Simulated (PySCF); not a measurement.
Isomers of H8OSi3. Gas-phase values, no solvent. One relaxed conformer stands for each flexible species; it need not be the lowest. Strings in code marks are SMILES.

The HOMO from two functionals at the same geometries (PBE0-D3(BJ)/def2-TZVP), both in PySCF: PBE-D3(BJ)/def2-TZVP and M06-2X/def2-TZVP. 

```csv
species,PBE-D3(BJ)/def2-TZVP (eV),M06-2X/def2-TZVP (eV)
`O[SiH]([SiH3])[SiH3]` (H–O–Si–Si torsion 57°),-6.50,-8.60
`[SiH3]O[SiH2][SiH3]` (Si–O–Si–Si torsion 9°),-6.81,-9.04
"`[SiH3][SiH2][SiH2]O` (H–O–Si–Si torsion 178°, O–Si–Si–Si torsion 51°)",-6.75,-8.78
```

Over these rows, drawn at random from the members with no instability flagged (it was tested for open shells, ions and some series alone), PBE minus M06-2X: mean +2.12 eV, from +2.03 eV to +2.23 eV.
